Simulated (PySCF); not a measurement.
**Ionisation energy of Pu⁷⁰⁺ by level of theory**

Pu⁷⁰⁺ [Ar] 3d6 [3d3/2^4 3d5/2^2, M_J = 4] → Pu⁷¹⁺ [Ar] 3d5 [3d3/2^4 3d5/2^1, M_J = 5/2], as a difference of total energies. Calculation: PySCF 2.14, in an uncontracted even-tempered set (15 s from 25 bohr⁻², ratio 2.8; 13 p from 33 bohr⁻², ratio 2.8; 8 d from 33 bohr⁻², ratio 2.8; 3 f from 110 bohr⁻², ratio 3); the two-component X2C-1e Hamiltonian. Correlated levels: [Ne] frozen; the 72 highest virtual spinors dropped. "Screened" scales the spin-orbit matrix elements by Boettger's factors to mimic the two-electron term; Breit and QED terms are absent.

```json
{"method": "GHF (spin-free)", "ionisation energy (eV)": "8607.3"}
{"method": "GMP2 (spin-free)", "ionisation energy (eV)": "8608.4"}
{"method": "GHF (screened spin-orbit)", "ionisation energy (eV)": "8543.0"}
{"method": "GMP2 (screened spin-orbit)", "ionisation energy (eV)": "8542.7"}
```

Breit and QED terms and the two-electron picture change are absent.

The spin-free rows relax to the high-spin LS determinant and lack the spin-orbit shift.

The labels give the starting determinants; with spin-orbit coupling the two ends relaxed to ⟨J²⟩ = 20.00, ⟨L²⟩ = 13.95, ⟨S²⟩ = 2.75 and ⟨J²⟩ = 8.75, ⟨L²⟩ = 7.30, ⟨S²⟩ = 2.66.

For comparison: 8540 ± 60 eV (theoretical estimate listed by NIST; NIST Atomic Spectra Database, ionization energies).
